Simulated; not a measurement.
Harmonic frequencies (cm⁻¹) at PBE0-D4/def2-TZVP from the program: 69, 93, 124, 140, 155, 189, 271, 360, 403, 561, 678, 747, 778, 802, 882, 904, 1152, 1184, 1216, 1284, 1441, 1444, 1483, 1495, 1499, 2229, 2330, 3026, 3058, 3093, 3135, 3145, 3151.

Each molecule was computed in one conformer, which needn't be the lowest.

Q: Which molecule is it?
A. `CO[SiH](C)C#N`
B. `C#COC(N)[SiH3]`
C. `N=CC(O)=C[SiH3]`
D. `C=C1O[SiH2]C1N`

A: A.

Wall times of runs on species here: PBE0-D4/def2-TZVP vibrational analysis (4 runs), 2 to 4.2 min each. They ran on 4 threads of various AMD EPYC and Arm Neoverse processors (where recorded). Some shared hosts; development build.
